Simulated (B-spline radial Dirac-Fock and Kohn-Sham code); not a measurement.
**Hs¹⁰¹⁺: scattering cross sections and density moments**

System: hassium as Hs¹⁰¹⁺ in the configuration [He] 2s2 2p3 (predicted ground configuration).

Method: Dirac-Fock densities. Computed with a radial finite-basis atomic code.

- Sum of ⟨r⟩: 0.2284 bohr
- Sum of ⟨r²⟩: 0.01102 bohr²
- Sum of ⟨1/r⟩: 535.23 per bohr
- Langevin diamagnetic susceptibility: -0.00873 × 10⁻⁶ cm³/mol
- Lamb shielding (α²/3)Σ⟨1/r⟩: 9501 ppm

Coherent scattering is the Thomson cross section weighted by f₀², without anomalous dispersion; incoherent scattering is Klein-Nishina weighted by S. The Lamb formula is the non-relativistic shielding expression. Electron correlation is left out. A dash stands where the photon energy is too low for the impulse approximation behind that column.

```
hν (keV)  coherent (b)  incoherent (b)  incoherent per electron (b)
       1         32.59               –                            –
       5         32.54               –                            –
  8.0478         32.44               –                            –
 17.4793         31.86               –                            –
      20         31.64               –                            –
      30         30.51               –                            –
     200         8.396               –                            –
    1000        0.7381           1.312                        0.187
```
